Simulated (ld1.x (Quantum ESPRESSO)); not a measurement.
**LDA (PZ) PAW dataset for promethium, scalar-relativistic all-electron reference.**

ld1.x (Quantum ESPRESSO) 7.5 input, shortened:

```
&input
   title='Pm', zed=61., rel=1, dft='PZ', iswitch=3,
   config='[Xe] 4f5 5d0 6s2 6p0'
 /
 &inputp
   pseudotype=3, lpaw=.true., tm=.true., lloc=-1, rcloc=3.20,
   nlcc=.true., new_core_ps=.true., rcore=1.15,
   which_augfun='BESSEL', rmatch_augfun=0.85
 /
8
6S  1  0   2.00   0.00  2.70  2.90  0.0
6S  1  0   0.00   0.85  2.70  2.90  0.0
6P  2  1   0.00   0.00  3.15  3.50  0.0
6P  2  1   0.00   0.80  3.15  3.50  0.0
5D  3  2   0.00   0.00  3.65  4.40  0.0
5D  3  2   0.00   0.30  3.65  4.40  0.0
4F  4  3   5.00   0.00  1.10  1.35  0.0
4F  4  3   0.00   1.40  1.10  1.35  0.0
 &test
   configts(1)='4f5 5d0 6s2 6p0'
 /
```

All-electron outer shells of the reference configuration (LDA (PZ), scalar-relativistic, ld1.x):

```
shell  level (eV)  outermost node (bohr)  outermost maximum (bohr)
   5s      -41.98                   0.70                      1.29
   5p      -22.75                   0.75                      1.46
   6s       -3.68                   1.73                      3.68
   4f       -2.34                      –                      0.64
   5d       -1.95                   0.86                      2.23
   6p       -1.27                   2.09                      5.02
```

(1) Does this generation succeed?

Results:

(1) No. ld1.x (Quantum ESPRESSO) 7.5 stopped with "run_pseudo: Errors in PS-KS equation": the pseudo-atom solver did not find the valence states with the expected number of nodes, which is the usual sign of a ghost state. Before that it printed "Warning: n=1, l=0 expected 0 nodes, found 1".

The run behind this lasted 2.1 s of wall time on one thread (processor not recorded).
